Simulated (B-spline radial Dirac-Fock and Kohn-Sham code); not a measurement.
Method: relativistic Hartree-Fock (Dirac-Fock) wave functions, averaged over the configuration. Computed with an atomic code on a B-spline grid.

**Question.** This computed X-ray form factor belongs to an atom or ion in its tabulated ground configuration. Which?

| sin θ/λ (Å⁻¹) | f₀ |
| --- | --- |
| 0.15 | 67.025 |
| 0.25 | 65.355 |
| 0.45 | 60.093 |
| 0.7 | 51.568 |
| 0.8 | 48.051 |
| 0.9 | 44.647 |
| 1.4 | 30.919 |
| 1.6 | 26.991 |
| 2 | 21.132 |

**Answer.** Lr³⁵⁺, with 68 electrons in [Xe] 4f14. f₀ tends to the number of electrons as s goes to zero, which the first rows give only roughly, and the rate of fall reflects the nuclear charge, 103.

**Question.** This computed X-ray form factor belongs to an atom or ion in its tabulated ground configuration. Which?

```tsv
sin θ/λ (Å⁻¹)	f₀
0.16	50.565
0.25	49.948
0.47	47.423
0.59	45.534
0.73	42.993
1.38	29.822
1.7	24.430
2.61	15.909
3.23	13.280
```

**Answer.** No⁵¹⁺, with 51 electrons in [Kr] 4d10 4f5. f₀ tends to the number of electrons as s goes to zero, which the first rows give only roughly, and the rate of fall reflects the nuclear charge, 102.
